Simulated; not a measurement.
V(NEt2)Me3 (C₇H₁₉NV), 28 atoms. Hardware: 6 threads of Intel Xeon on a shared host.

The 6-31G sets use Cartesian d functions. Correlated methods freeze 13 core orbitals; core or outer-core shells of V are correlated, in sets that lack core-valence functions.

How many basis functions does each of these runs have, and roughly what does it cost? PBE-QIDH/def2-TZVP, charge 1 singlet at the geometry of the charge 0 doublet, energy, from earlier orbitals; HF/6-31G, charge 0 doublet, energy; PBE-D4/def2-TZVP, charge 1 triplet at the geometry of the charge 0 doublet, energy, from earlier orbitals; PBE-QIDH/def2-TZVP, charge -1 singlet at the geometry of the charge 0 doublet, energy, from earlier orbitals; PBE0-D4/def2-TZVP, charge 1 singlet, energy, from earlier orbitals; r2SCAN-D4/def2-TZVP, charge 0 doublet, energy, from earlier orbitals; PBE-D4/def2-SVP, charge 0 doublet, energy, from earlier orbitals; PBE-D4/def2-TZVP, charge -1 singlet at the geometry of the charge 0 doublet, energy, from earlier orbitals; PBE-QIDH/def2-TZVP, charge -1 triplet at the geometry of the charge 0 doublet, energy, from earlier orbitals; LC-ωPBE/def2-TZVP, charge 0 doublet, energy, from earlier orbitals; PBE-QIDH/def2-TZVP, charge 1 triplet at the geometry of the charge 0 doublet, energy, from earlier orbitals; PBE0-D4/def2-TZVP, charge -1 triplet at the geometry of the charge 0 doublet, energy.

Other jobs shared the machine, so times can vary by a factor of up to 3. A dash marks memory too small to be measured apart from the calling script's.

```csv
run,functions,fitting or Cholesky vectors,wall time,peak host memory (GiB)
"HF/6-31G, charge 0 doublet, energy",139,2028,9 s,–
"PBE-D4/def2-SVP, charge 0 doublet, energy, from earlier orbitals",238,2762,12 s,–
"PBE-D4/def2-TZVP, charge -1 singlet at the geometry of the charge 0 doublet, energy, from earlier orbitals",407,2685,18 s,1
"PBE0-D4/def2-TZVP, charge 1 singlet, energy, from earlier orbitals",407,2758,23 s,2.3
"PBE-D4/def2-TZVP, charge 1 triplet at the geometry of the charge 0 doublet, energy, from earlier orbitals",407,2685,26 s,1.1
"r2SCAN-D4/def2-TZVP, charge 0 doublet, energy, from earlier orbitals",407,2685,39 s,1.3
"PBE-QIDH/def2-TZVP, charge 1 singlet at the geometry of the charge 0 doublet, energy, from earlier orbitals",407,2929,43 s,2.3
"PBE-QIDH/def2-TZVP, charge -1 singlet at the geometry of the charge 0 doublet, energy, from earlier orbitals",407,2929,52 s,2.3
"LC-ωPBE/def2-TZVP, charge 0 doublet, energy, from earlier orbitals",407,2685,69 s,3.9
"PBE-QIDH/def2-TZVP, charge -1 triplet at the geometry of the charge 0 doublet, energy, from earlier orbitals",407,2929,85 s,2.7
"PBE0-D4/def2-TZVP, charge -1 triplet at the geometry of the charge 0 doublet, energy",407,2758,88 s,2.6
"PBE-QIDH/def2-TZVP, charge 1 triplet at the geometry of the charge 0 doublet, energy, from earlier orbitals",407,2929,99 s,2.9
```
